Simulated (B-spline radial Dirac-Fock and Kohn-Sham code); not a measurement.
Level of theory: Dirac-Fock ΔSCF + Breit + QED; a radial finite-basis atomic code. Correlation and solid-state effects are left out.

Question: Identify the element and charge state from the binding energies below (tabulated ground configuration; the least bound level is included).

```tsv
level	binding energy (eV)
1s	14407.9
2p1/2	1812.2
2p3/2	1759.3
3s	373.7
3p1/2	302.4
3d5/2	169.8
4p	76.83
```

Answer: Kr⁵⁺: Z = 36 with 31 electrons, [Ar] 3d10 4s2 4p1. The hydrogen-like estimate √(E/Ry) = 32.5 for the K level lies 3.5 below Z; the outermost level, at 76.83 eV, points to the charge.

Question: Identify the element and charge state from the binding energies below (tabulated ground configuration; the least bound level is included).

```tsv
level	binding energy (eV)
K	44513.2
L1	8062.7
M1	2461.0
M4	1888.1
M5	1865.2
N1	1075.7
N2,3	988.4
```

Answer: Nd²⁷⁺: Z = 60 with 33 electrons, [Ar] 3d10 4s2 4p3. The hydrogen-like estimate √(E/Ry) = 57.2 for the K level lies 2.8 below Z (screening lowers it, relativity raises it); the outermost level, at 988.4 eV, points to the charge.

Question: An atom or ion in its tabulated ground configuration has these computed binding energies (the last is its least bound level). Which is it?

```csv
level,binding energy (eV)
1s,97670.1
2s,21372.6
2p1/2,20712.5
2p3/2,18253.4
3s,8112.6
3p1/2,7835.3
3d,6776.7
```

Answer: Po⁶²⁺: Z = 84 with 22 electrons, [Ar] 3d4. The hydrogen-like estimate √(E/Ry) = 84.7 for the K level lies 0.7 above Z (screening lowers it, relativity raises it); the outermost level, at 6776.7 eV, points to the charge.

Question: Identify the element and charge state from the binding energies below (tabulated ground configuration; the least bound level is included).

```csv
level,binding energy (eV)
K,175203.9
L1,44381.2
"L2,3",38595.7
```

Answer: Db⁹⁹⁺: Z = 105 with 6 electrons, [He] 2s2 2p2. The hydrogen-like estimate √(E/Ry) = 113.5 for the K level lies 8.5 above Z (screening lowers it, relativity raises it); the outermost level, at 38595.7 eV, points to the charge.

Question: Identify the element and charge state from the binding energies below (tabulated ground configuration; the least bound level is included).

```tsv
level	binding energy (eV)
1s	20174.4
2s	3850.1
2p1/2	3621.0
3s	1394.6
3p	1300.7
```

Answer: Nb²⁵⁺: Z = 41 with 16 electrons, [Ne] 3s2 3p4. The hydrogen-like estimate √(E/Ry) = 38.5 for the K level lies 2.5 below Z (screening lowers it, relativity raises it); the outermost level, at 1300.7 eV, points to the charge.
